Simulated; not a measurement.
Ionisation ladder of technetium, from Tc XIX to Tc XXIX. Each ion is in the ground configuration listed by NIST, and IE = E(next ion) - E(this ion). Method: non-relativistic Kohn-Sham, PBE, spin-polarised, spherical densities, point nucleus; open shells are filled with parallel spins first (spin-orbit coupling, left out, can overturn this in heavy ions); relativity is left out, which matters for an element this heavy; computed with a radial shooting solver on a logarithmic mesh with Libxc functionals.

[
 {"species": "Tc XIX", "configuration": "[Ar] 3d7", "E (hartree)": "-4053.04973", "IE, Delta-SCF (eV)": "774.59", "-e(HOMO) (eV)": "746.03", "HOMO": "3d down", "<r> HOMO (bohr)": "0.368", "IE, NIST (eV)": "773", "kind": "theory", "error (eV)": "+1.6"},
 {"species": "Tc XX", "configuration": "[Ar] 3d6", "E (hartree)": "-4024.58397", "IE, Delta-SCF (eV)": "832.47", "-e(HOMO) (eV)": "803.35", "HOMO": "3d down", "<r> HOMO (bohr)": "0.362", "IE, NIST (eV)": "829", "kind": "theory", "error (eV)": "+3.5"},
 {"species": "Tc XXI", "configuration": "[Ar] 3d5", "E (hartree)": "-3993.99124", "IE, Delta-SCF (eV)": "909.29", "-e(HOMO) (eV)": "878.51", "HOMO": "3d up", "<r> HOMO (bohr)": "0.354", "IE, NIST (eV)": "904", "kind": "theory", "error (eV)": "+5.3"},
 {"species": "Tc XXII", "configuration": "[Ar] 3d4", "E (hartree)": "-3960.57548", "IE, Delta-SCF (eV)": "971.72", "-e(HOMO) (eV)": "940.29", "HOMO": "3d up", "<r> HOMO (bohr)": "0.348", "IE, NIST (eV)": "968", "kind": "theory", "error (eV)": "+3.7"},
 {"species": "Tc XXIII", "configuration": "[Ar] 3d3", "E (hartree)": "-3924.86528", "IE, Delta-SCF (eV)": "1035.4", "-e(HOMO) (eV)": "1003.4", "HOMO": "3d up", "<r> HOMO (bohr)": "0.343", "IE, NIST (eV)": "1032", "kind": "theory", "error (eV)": "+3.4"},
 {"species": "Tc XXIV", "configuration": "[Ar] 3d2", "E (hartree)": "-3886.81433", "IE, Delta-SCF (eV)": "1100.3", "-e(HOMO) (eV)": "1067.7", "HOMO": "3d up", "<r> HOMO (bohr)": "0.338", "IE, NIST (eV)": "1102", "kind": "theory", "error (eV)": "-1.7"},
 {"species": "Tc XXV", "configuration": "[Ar] 3d1", "E (hartree)": "-3846.37988", "IE, Delta-SCF (eV)": "1166.2", "-e(HOMO) (eV)": "1133.1", "HOMO": "3d up", "<r> HOMO (bohr)": "0.333", "IE, NIST (eV)": "1166", "kind": "theory", "error (eV)": "+0.2"},
 {"species": "Tc XXVI", "configuration": "[Ar]", "E (hartree)": "-3803.52395", "IE, Delta-SCF (eV)": "1351.9", "-e(HOMO) (eV)": "1322.3", "HOMO": "3p", "<r> HOMO (bohr)": "0.370", "IE, NIST (eV)": "1354", "kind": "semi-emp.", "error (eV)": "-2.1"},
 {"species": "Tc XXVII", "configuration": "[Ne] 3s2 3p5", "E (hartree)": "-3753.84287", "IE, Delta-SCF (eV)": "1411.0", "-e(HOMO) (eV)": "1381.5", "HOMO": "3p down", "<r> HOMO (bohr)": "0.367", "IE, NIST (eV)": "1412", "kind": "semi-emp.", "error (eV)": "-0.6"},
 {"species": "Tc XXVIII", "configuration": "[Ne] 3s2 3p4", "E (hartree)": "-3701.99115", "IE, Delta-SCF (eV)": "1469.4", "-e(HOMO) (eV)": "1440.4", "HOMO": "3p down", "<r> HOMO (bohr)": "0.364", "IE, NIST (eV)": "1480", "kind": "semi-emp.", "error (eV)": "-10.1"},
 {"species": "Tc XXIX", "configuration": "[Ne] 3s2 3p3", "E (hartree)": "-3647.99043", "IE, Delta-SCF (eV)": "1547.6", "-e(HOMO) (eV)": "1516.7", "HOMO": "3p up", "<r> HOMO (bohr)": "0.360", "IE, NIST (eV)": "1559", "kind": "semi-emp.", "error (eV)": "-11.4"}
]

Reference values: NIST Atomic Spectra Database (exp. = measured, semi-emp. = semi-empirical, theory = theoretical value adopted there). Errors are taken from the NIST values before rounding. The ionisation energy per charge of the ion left behind rises most, in proportion, at Tc XXVI ([Ar]), from 46.647 to 51.996 eV. Against the entries that are not theoretical the mean signed error is -0.4 % and the largest -0.7 %. Relativity is left out here, which matters for elements this heavy. Open shells are spherical and high-spin; term and fine-structure splittings are not resolved.

Cost: 12 timed runs behind this took 0.09 to 3.4 s of wall time each (median 0.11 s), on one thread (processor not recorded).
